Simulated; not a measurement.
`N[SiH2][CH2][GeH3]` and `N[SiH2]CO` differ in one atom or group.

PBE0-D4/def2-TZVP geometries, multiplicity 1. Each molecule was computed in one conformer, which needn't be the lowest.

Scalar relativity is left out up to krypton.

```tsv
property	`N[SiH2][CH2][GeH3]`
LUMO energy (B3LYP/def2-TZVPP) / eV	0.11
LUMO energy (PBE/def2-TZVPP) / eV	-0.43
HOMO–LUMO gap (ωB97M-V/def2-TZVPP) / eV	11.54
LUMO energy (PBE0/def2-TZVPP) / eV	0.39
HOMO energy (B3LYP/def2-TZVPP) / eV	-7.07
LUMO energy (ωB97M-V/def2-TZVPP) / eV	1.90
```

Problem. Give the same properties after the change, and the shifts. (Estimate.)

Solution. The calculation gave: 
```tsv
property	`N[SiH2]CO`	shift
LUMO energy (B3LYP/def2-TZVPP) / eV	-0.05	-0.16
LUMO energy (PBE/def2-TZVPP) / eV	-0.59	-0.16
HOMO–LUMO gap (ωB97M-V/def2-TZVPP) / eV	11.41	-0.13
LUMO energy (PBE0/def2-TZVPP) / eV	0.25	-0.14
HOMO energy (B3LYP/def2-TZVPP) / eV	-7.09	-0.02
LUMO energy (ωB97M-V/def2-TZVPP) / eV	1.75	-0.15
```

B3LYP here is the variant with VWN-RPA as its local correlation; programs differ in this.

Positive LUMOs are unbound, so they and the gaps depend on the basis.

Wall times of runs on species here (11 to 13 atoms): PBE0-D4/def2-TZVPP single point (2 runs), 3.4 to 4.1 s each on 2 to 4 threads; PBE0-D4/def2-TZVP vibrational analysis, 3.1 min on 2 threads. They ran on Arm Neoverse V1 or Arm Neoverse V2. The hosts were shared, so the times are rough. The program was a development build.
